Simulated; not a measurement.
Ideal-gas functions of `F[SiH2]C=S` at 500 K and 1 bar, from a frequency run at PBE0-D4/def2-TZVP.

Molar mass 94.19 g/mol, point group Cs (symmetry number 1), electronic degeneracy 1, moments of inertia 23.963, 259.837, 277.746 u Å². Harmonic wavenumbers (cm⁻¹, unscaled): 61, 138, 259, 526, 725, 727, 781, 863, 904, 944, 1093, 1243, 2258, 2266, 3091.

Use S(trans) = R[1.5 ln M + 2.5 ln T − 1.1517]; rotational temperatures θ = 24.2544 K / I; S(rot) = R[ln(√π/σ · √(T³/θAθBθC)) + 1.5]; for each mode x = 1.438777 ν̃/T, S = R[x/(eˣ − 1) − ln(1 − e⁻ˣ)] and H = RT x/(eˣ − 1); 1 cm⁻¹ = 0.0119627 kJ/mol; R = 8.31446 J/(mol·K).

**Question.** By hand: the entropy, in J/(mol·K).

**Answer.** Translation 176.3. Rotation: θ = 1.0122, 0.0933, 0.0873 K, giving 114.7. Vibration, mode by mode: 22.79, 16.05, 10.95, 5.62, 3.56, 3.54, 3.14, 2.60, 2.37, 2.17, 1.54, 1.09, 0.09, 0.09, 0.01, in all 75.6. Electronic 0.0. Sum 366.6 J/(mol·K).

**Question.** By hand: H − E and G − E in kJ/mol, counted from the electronic energy.

**Answer.** Zero-point energy ½ × 15879 × 0.0119627 = 95.0; thermal vibration 19.0; translation, rotation and pV give 4 RT = 16.6. H − E = 130.6 kJ/mol, and G − E = 130.6 − 500 × 366.6/1000 = -52.7 kJ/mol.

Vibration gives 21 % of the entropy, 38.8 J/(mol·K) of it from the modes under 150 cm⁻¹: soft modes count most, and the harmonic formula is weakest for them. The sum counts one conformer and one mirror image; others add a mixing term.

Wall times of runs on this molecule (7 atoms): PBE0-D4/def2-TZVP relaxation, 24 s; PBE0-D4/def2-TZVP vibrational analysis, 83 s. They ran on 2 threads of Arm Neoverse V1. The hosts were shared, and the program was a development build.
